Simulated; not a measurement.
A set of 12 reactions (isomerisation), with CCSD(T)/CBS values in kJ/mol:

```json
{"reaction": "`COB(C)O` → `BCOCO`", "ΔE": "415.9"}
{"reaction": "`CCC(C)CO` → `CC(C)(C)CO`", "ΔE": "-11.7"}
{"reaction": "`N=C1O[SiH2]1` → `O[SiH]1C=N1`", "ΔE": "-91.9"}
{"reaction": "`OC1(F)BC1` → `C=C(F)BO`", "ΔE": "-291.2"}
{"reaction": "`FC1N[SiH2]1` → `F[SiH]1CN1`", "ΔE": "-208.7"}
{"reaction": "`FC1N=CN1` → `FC1=NCN1`", "ΔE": "-14.0"}
{"reaction": "`C[Si]1(Cl)CO1` → `O[SiH2]/C=C/Cl`", "ΔE": "72.3"}
{"reaction": "`C[SiH2][Al]1[CH2][SiH2]1` → `C[SiH2][SiH]1[CH2][AlH]1`", "ΔE": "-1.8"}
{"reaction": "`[CH2][CH2][GeH3]`• → `[CH3][GeH][CH3]`•", "ΔE": "-100.7"}
{"reaction": "`O=CN[SiH3]` → `NC1O[SiH2]1`", "ΔE": "123.5"}
{"reaction": "`CO[SiH](N)[SiH3]` → `C[SiH2]N[SiH2]O`", "ΔE": "-164.6"}
{"reaction": "`[CH3][GeH]([CH3])[SiH3]` → `C[SiH2][GeH2][CH3]`", "ΔE": "-8.8"}
```

Program: an electronic-structure code. Geometries: PBE0-D4/def2-TZVP. ΔE: electronic, gas phase. CBS: MP2 limit from def2 TZ/QZ plus the TZ coupled-cluster correction, frozen cores. DFT in def2-TZVPP. B3LYP here is the variant with VWN-RPA as its local correlation; programs differ in this. Open shells (•) are unrestricted, without spin–orbit coupling. For Ge outer-core shells are correlated without core-valence functions, which leaves a few kJ/mol of doubt a bond. Scalar relativity is left out up to krypton. Each species was taken in one conformer, which may not be the lowest.

Problem. Give the mean, mean absolute and largest difference (level minus CCSD(T)/CBS, kJ/mol) for: PBE-D4, r2SCAN-D4, PBE0-D4, B3LYP-D4, ωB97M-V, PBE, r2SCAN, MP2/def2-TZVPP, CCSD/def2-TZVPP, HF/def2-QZVPP, MP2/def2-QZVPP, HF/CBS(def2), MP2/CBS(def2), CCSD/CBS(def2). (Best estimate.)

Solution. Computed: 
| level | mean | mean absolute | largest |
| --- | --- | --- | --- |
| PBE-D4 | 7.9 | 12.6 | 33.7 |
| r2SCAN-D4 | 5.6 | 7.4 | 21.4 |
| PBE0-D4 | 6.2 | 9.2 | 23.1 |
| B3LYP-D4 | 3.9 | 6.4 | 17.6 |
| ωB97M-V | 2.1 | 4.5 | 12.5 |
| PBE | 8.2 | 13.2 | 34.1 |
| r2SCAN | 5.7 | 7.5 | 21.5 |
| MP2/def2-TZVPP | -1.7 | 5.4 | -13.7 |
| CCSD/def2-TZVPP | 1.1 | 2.1 | 8.7 |
| HF/def2-QZVPP | 1.5 | 11.9 | 44.6 |
| MP2/def2-QZVPP | -2.5 | 5.8 | -13.6 |
| HF/CBS(def2) | 1.5 | 11.9 | 44.5 |
| MP2/CBS(def2) | -2.8 | 6.3 | -14.4 |
| CCSD/CBS(def2) | 0.0 | 1.7 | -4.7 |

The largest T1 diagnostic in the set is 0.017, for `N=C1O[SiH2]1` (customary mark 0.02).

CCSD(T)/CBS is a level of theory with its own doubt, and the functionals carry their triple-zeta basis error, so these figures describe this set and don't rank the functionals.

Wall times of runs on species here (7 to 18 atoms): PBE-D4/def2-TZVPP single point (24 runs), 1.8 to 5 s each on 2 to 4 threads, plus one NVIDIA H100 GPU for 6 of the runs; r2SCAN-D4/def2-TZVPP single point (24 runs), 2.8 to 8.5 s each on 2 to 4 threads, plus one NVIDIA H100 GPU for 6 of the runs; MP2/def2-QZVPP single point (24 runs), 4.8 to 49 s each on 2 to 4 threads, plus one NVIDIA H100 GPU for 6 of the runs; PBE0-D4/def2-TZVP vibrational analysis (13 runs), 75 s to 2.2 min each on 2 to 4 threads. They ran on various AMD EPYC and Arm Neoverse processors (where recorded). Some hosts and some GPUs were shared, so the times are rough. The program was a development build.
